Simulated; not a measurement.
A set of 12 reactions (ligand exchange), with CCSD(T)/CBS values in kJ/mol:

| reaction | ΔE |
| --- | --- |
| `[OH][Ga]([SH])[O][SiH3]` + H–F → `[OH][Ga]([F])[SH]` + `O[SiH3]` | -6.3 |
| `[F][In]([F])[O][SiH3]` + `O[Si](O)(F)O[SiH3]` → `O[Si](F)(O[SiH3])O[SiH3]` + `[OH][In]([F])[F]` | -6.5 |
| `[CH3][GeH2][F]` + HBr → `[F][GeH2][Br]` + CH₄ | -89.7 |
| `C=C[SiH2][SnH3]` + `OC(F)(F)F` → `FC(F)(F)[O][SnH3]` + `C=C[SiH3]` | -13.6 |
| `N[Si]1(O)C[SiH2]1` + H₂S → `O[Si]1(S)C[SiH2]1` + NH₃ | -10.5 |
| `CB1CC1` + HCl → `ClB1CC1` + CH₄ | -81.7 |
| `[OH][In]([SH])[Br]` + NH₃ → `[NH2][In]([SH])[Br]` + H₂O | 14.3 |
| `O=C[CH2][GeH3]` + `[SH][GeH3]` → `[GeH3][S][GeH3]` + `CC=O` | -60.3 |
| `CO[SiH](O)O[SiH3]` + `[OH][Ga]([OH])[SH]` → `[OH][Ga]([SH])[O][SiH3]` + `CO[SiH](O)O` | 3.6 |
| `C[SiH2]C=N` + `OC(F)F` → `C[SiH2]OC(F)F` + `C=N` | -97.2 |
| `C=C[SiH2][SnH3]` + CH₃OH → `CO[SiH2][SnH3]` + `C=C` | -79.5 |
| `[OH][SnH2][SH]` + HCl → `[OH][SnH2][Cl]` + H₂S | -29.7 |

Isolated molecules relaxed with PBE0-D4/def2-TZVP; ΔE leaves out vibrations. CCSD(T)/CBS adds triple-zeta CCSD(T) − MP2 to the extrapolated MP2 energy (def2 sets, frozen cores). This one scheme is used for every species. DFT in def2-TZVPP. B3LYP here is the variant with VWN-RPA as its local correlation; programs differ in this. Elements past krypton have def2 core potentials. For Br, Ga, Ge, In, Sn outer-core shells are correlated without core-valence functions, which leaves a few kJ/mol of doubt a bond. Scalar relativity is left out up to krypton. One conformer a species, not always the lowest.

Q: Give the mean, mean absolute and largest difference (level minus CCSD(T)/CBS, kJ/mol) for: r2SCAN-D4, PBE0-D4, B2PLYP, PBE, r2SCAN, B3LYP, HF/def2-TZVPP, MP2/def2-TZVPP, SCS-MP2/def2-TZVPP, CCSD/def2-TZVPP, CCSD(T)/def2-TZVPP, HF/def2-QZVPP, HF/CBS(def2), CCSD/CBS(def2). (Best estimate.)

A: the program gave:
```json
{"level": "r2SCAN-D4", "mean": "-1.6", "mean absolute": "3.6", "largest": "-12.2"}
{"level": "PBE0-D4", "mean": "0.9", "mean absolute": "5.0", "largest": "15.5"}
{"level": "B2PLYP", "mean": "-2.2", "mean absolute": "3.6", "largest": "-12.1"}
{"level": "PBE", "mean": "1.3", "mean absolute": "7.1", "largest": "-18.1"}
{"level": "r2SCAN", "mean": "-1.7", "mean absolute": "3.7", "largest": "-14.1"}
{"level": "B3LYP", "mean": "-2.4", "mean absolute": "4.8", "largest": "-19.0"}
{"level": "HF/def2-TZVPP", "mean": "-6.4", "mean absolute": "9.6", "largest": "-15.6"}
{"level": "MP2/def2-TZVPP", "mean": "-0.6", "mean absolute": "1.5", "largest": "-4.3"}
{"level": "SCS-MP2/def2-TZVPP", "mean": "-1.8", "mean absolute": "2.5", "largest": "-6.8"}
{"level": "CCSD/def2-TZVPP", "mean": "0.0", "mean absolute": "1.7", "largest": "4.9"}
{"level": "CCSD(T)/def2-TZVPP", "mean": "0.4", "mean absolute": "1.1", "largest": "2.1"}
{"level": "HF/def2-QZVPP", "mean": "-6.7", "mean absolute": "10.3", "largest": "-17.8"}
{"level": "HF/CBS(def2)", "mean": "-6.7", "mean absolute": "10.3", "largest": "-18.1"}
{"level": "CCSD/CBS(def2)", "mean": "-0.4", "mean absolute": "1.3", "largest": "2.9"}
```

The largest T1 diagnostic in the set is 0.018, for `[OH][In]([F])[F]` (customary mark 0.02).

CCSD(T)/CBS is a level of theory with its own doubt, and the functionals carry their triple-zeta basis error, so these figures describe this set and don't rank the functionals.

Wall-clock times of runs on species here (2 to 14 atoms): PBE0-D4/def2-TZVPP single point (42 runs), 0.15 to 6 s each on 2 to 4 threads, plus one NVIDIA H100 GPU for 2 of the runs; r2SCAN-D4/def2-TZVPP single point (42 runs), 0.45 to 11 s each on 2 to 4 threads, plus one NVIDIA H100 GPU for 2 of the runs; CCSD(T)/def2-QZVPP single point (13 runs), 0.75 to 87 s each on 2 threads, plus one NVIDIA H100 GPU for 4 of the runs; PBE0-D4/def2-TZVP relaxation (42 runs), 0.6 s to 6.1 min each on 2 to 4 threads, plus one NVIDIA H100 GPU for 3 of the runs; CCSD(T)/def2-TZVPP single point (42 runs), 0.25 s to 7.7 min each on 2 to 4 threads, plus one NVIDIA H100 GPU for 5 of the runs; PBE0-D4/def2-TZVP vibrational analysis (32 runs), 0.8 s to 3.5 min each on 2 to 4 threads. They ran on various AMD EPYC, Arm Neoverse and Intel Xeon processors (where recorded). Some hosts and some GPUs were shared with other jobs. The program was a development build.
